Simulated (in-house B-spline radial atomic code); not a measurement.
How G0W0 and RPA depend on the start: the astatine ion At⁶⁺

Configuration [Xe] 4f14 5d10 6s1, highest spin. Computed with a B-spline radial code for spherical atoms: all electrons, scalar-relativistic (spin-free one-electron X2C), finite nucleus, each spin shell either full or empty, empty states to l = 9 with an (l + 1/2)⁻⁴ tail; G0W0 by contour deformation at full frequency.

Without the two-electron picture change, the correlation of inner shells comes somewhat too large for so heavy an element.

```csv
start,mean-field 6s up (eV),G0W0 (eV),QP weight,RPA correlation (Eh)
Hartree-Fock,-85.43,-87.56,0.982,-6.8302
LDA VWN5,-82.37,-88.08,0.972,-7.2451
PBE,-81.83,-88.00,0.972,-7.2387
PBE0,-82.97,-87.86,0.975,-7.1286
r2SCAN,-81.92,-87.92,0.974,-7.1644
HSE06,-82.56,?,?,?
B3LYP (VWN-RPA),-83.00,-87.96,0.975,-7.152
SCAN,-82.01,-87.89,0.974,-7.1674
TPSS,-81.48,-87.97,0.973,-7.2211
BHandHLYP,-84.17,-87.80,0.978,-7.0254
CAM-B3LYP,-84.73,-87.91,0.977,-7.1179
LC-wPBE,-85.98,-87.84,0.979,-7.1366
wB97X,-85.11,?,?,?
PBEsol,-81.93,-88.02,0.972,-7.2413
BLYP,-81.93,-88.08,0.972,-7.2404
r2SCAN0,-83.13,-87.83,0.976,-7.0778
LDA exchange-only,-81.02,-88.16,0.972,-7.2446
```

Question: What G0W0 level, weight and RPA correlation energy follow from the wB97X start?

Answer: G0W0 level -87.75 eV, weight 0.979, RPA correlation -7.1052 hartree.

Question: What G0W0 level, weight and RPA correlation energy follow from the HSE06 start?

Answer: G0W0 level -87.89 eV, weight 0.975, RPA correlation -7.1348 hartree.

Question: How much of the dependence on the start does G0W0 remove?

Answer: The mean-field levels span 4.95 eV and the G0W0 levels 0.605 eV. Against 85.1 ± 2 eV (NIST, tabulated theory) the G0W0 removal energies are off by +2.46 to +3.06 eV, with spin-orbit coupling, Breit and QED terms left out.

Cost: 17 timed runs behind this took 11 to 18 s of wall time each (median 14 s), on one thread (processor not recorded).
